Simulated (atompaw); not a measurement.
# Cutoff test, tungsten, PAW (atompaw)

atompaw 4.2.0.5 input, output lines left out:

```
W 74
GGA-PBE scalarrelativistic loggrid 2001 logderivrange -8 5 326
6 6 5 4 0 0
6 1 0
5 2 4
0 0 0
c
c
c
c
v
v
c
c
c
v
v
c
c
v
c
2
2.40 2.30 2.30 2.10
n
n
y
0.05
n
bloechl sinc
3 -0.5 troulliermartins
```

The pseudo-atom Hamiltonian at the reference potential is diagonalised in spherical Bessel functions j_l(qr) that vanish at 20 bohr, with q² up to the cutoff. All-electron valence levels (Ry): 5s -5.8118, 6s -0.4199, 5p -3.1753, 6p -0.1000, 5d -0.3293.

Problem. How do the lowest levels (Ry) of each channel move with the cutoff, and are there ghosts?

Solution.

| cutoff (Ry) | s #1 | s #2 | p #1 | p #2 | p #3 | d #1 | d #2 | f #1 | f #2 | Σ f·Δε (mRy) |
| --- | --- | --- | --- | --- | --- | --- | --- | --- | --- | --- |
| 8 | -4.4610 | -0.3628 | -0.7825 | -0.0096 | 0.0825 | -0.0693 | 0.0678 | 0.1093 | 0.2281 | 18212.5 |
| 12 | -5.4862 | -0.3966 | -1.9233 | -0.0665 | 0.0571 | -0.1871 | 0.0624 | 0.1093 | 0.2281 | 8778.5 |
| 21 | -5.7994 | -0.4164 | -3.0565 | -0.0958 | 0.0503 | -0.3031 | 0.0600 | 0.1093 | 0.2281 | 849.5 |
| 30 | -5.8024 | -0.4194 | -3.1709 | -0.0997 | 0.0495 | -0.3247 | 0.0597 | 0.1093 | 0.2281 | 64.8 |
| 45 | -5.8097 | -0.4197 | -3.1741 | -0.1000 | 0.0495 | -0.3292 | 0.0597 | 0.1093 | 0.2281 | 12.2 |
| 55 | -5.8114 | -0.4199 | -3.1747 | -0.1000 | 0.0495 | -0.3292 | 0.0597 | 0.1093 | 0.2281 | 4.7 |
| 80 | -5.8118 | -0.4199 | -3.1753 | -0.1000 | 0.0495 | -0.3293 | 0.0596 | 0.1093 | 0.2281 | 0.4 |
| 100 | -5.8118 | -0.4199 | -3.1753 | -0.1000 | 0.0495 | -0.3293 | 0.0596 | 0.1093 | 0.2281 | 0.0 |
| 400 | -5.8118 | -0.4199 | -3.1753 | -0.1000 | 0.0495 | -0.3293 | 0.0596 | 0.1093 | 0.2281 | 0.0 |

Result: no extra level below or beside the all-electron valence levels (s, p, d, f tested); 10 mRy is reached at 50 Ry and 1 mRy at 80 Ry.

The atompaw run behind this took 22 s (wall time) on one thread (processor not recorded).
